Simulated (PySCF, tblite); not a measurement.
Isomers of C3H10OS2Si2, one GFN2-xTB conformer each. Single-point energies are computed at PBE0/pcSseg-1 (PySCF, gas phase, no added dispersion term), electronic only.

```csv
SMILES,GFN2-xTB relative energy (kJ/mol)
CC(=S)O[SiH2]SC[SiH3],21.9
CC(=S)C[Si@@H](O)[SiH2]S,50.6
CC(=S)O[SiH2]CS[SiH3],0.0
[SiH3]C[SiH2]OC(=S)CS,97.9
```

Conformers: `[CH3:1][C:2](=[S:3])[O:4][SiH2:5][S:6][CH2:7][SiH3:8]` with C1–C2–O4–Si5 -23°, C2–O4–Si5–S6 -56°, O4–Si5–S6–C7 -28°, Si5–S6–C7–Si8 -70°; `[CH3:1][C:2](=[S:3])[CH2:4][Si@@H:5]([OH:6])[SiH2:7][SH:8]` with C1–C2–C4–Si5 99°, C2–C4–Si5–O6 -67°, C4–Si5–O6–H 174°, C4–Si5–Si7–S8 169°, Si5–Si7–S8–H -65°; `[CH3:1][C:2](=[S:3])[O:4][SiH2:5][CH2:6][S:7][SiH3:8]` with C1–C2–O4–Si5 -179°, C2–O4–Si5–C6 -179°, O4–Si5–C6–S7 -179°, Si5–C6–S7–Si8 -175°; `[SiH3:1][CH2:2][SiH2:3][O:4][C:5](=[S:6])[CH2:7][SH:8]` with Si1–C2–Si3–O4 169°, C2–Si3–O4–C5 71°, Si3–O4–C5–S6 0°, O4–C5–C7–S8 -89°, C5–C7–S8–H -63°.

Problem. What does PBE0/pcSseg-1 give for the same structures?

Solution. 
| SMILES | PBE0/pcSseg-1 E (Eh) | PBE0/pcSseg-1 (kJ/mol) | GFN2-xTB (kJ/mol) | point group |
| --- | --- | --- | --- | --- |
| CC(=S)C[Si@@H](O)[SiH2]S | -1570.16356 | 0.0 | 50.6 | C1 |
| CC(=S)O[SiH2]CS[SiH3] | -1570.14747 | 42.2 | 0.0 | near Cs |
| CC(=S)O[SiH2]SC[SiH3] | -1570.13502 | 74.9 | 21.9 | C1 |
| [SiH3]C[SiH2]OC(=S)CS | -1570.12921 | 90.2 | 97.9 | C1 |

GFN2-xTB puts CC(=S)O[SiH2]CS[SiH3] lowest instead; measured from each level's own lowest isomer, the values differ by up to 53.0 kJ/mol (CC(=S)O[SiH2]SC[SiH3]: 21.9 against 74.9). As drawn, the lowest has an O–H bond and an Si–Si bond, which the highest lacks.

Problem. Which frontier levels, dipoles and rotational constants go with these structures?

Solution. 
| SMILES | HOMO (eV, PBE0/pcSseg-1) | LUMO (eV) | dipole (D) | A, B, C (MHz) |
| --- | --- | --- | --- | --- |
| CC(=S)C[Si@@H](O)[SiH2]S | -6.46 | -2.11 | 3.52 | 1604, 591.9, 484.8 |
| CC(=S)O[SiH2]CS[SiH3] | -6.80 | -1.53 | 3.67 | 3402, 331.2, 305.4 |
| CC(=S)O[SiH2]SC[SiH3] | -6.54 | -1.75 | 2.25 | 1227, 726.4, 559.6 |
| [SiH3]C[SiH2]OC(=S)CS | -6.83 | -1.85 | 1.76 | 2625, 388.5, 359.8 |

Problem. What happens when harmonic zero-point energies from GFN2-xTB frequencies are added?

Solution. 
```csv
SMILES,ZPE (kJ/mol),electronic (kJ/mol),with ZPE (kJ/mol)
CC(=S)C[Si@@H](O)[SiH2]S,312.7,0.0,0.0
CC(=S)O[SiH2]CS[SiH3],308.8,42.2,38.4
CC(=S)O[SiH2]SC[SiH3],308.8,74.9,71.1
[SiH3]C[SiH2]OC(=S)CS,300.3,90.2,77.8
```

The zero-point energies span 12.4 kJ/mol. The order is unchanged.

Wall times with 18 atoms in the input: PBE0/pcSseg-1 NMR shielding in PySCF (4 runs), 58 s to 1.8 min each. They ran on one thread of Arm Neoverse N1 or Arm Neoverse V2. Each time covers all that its run computed. The hosts were shared with other jobs, which can slow a run.
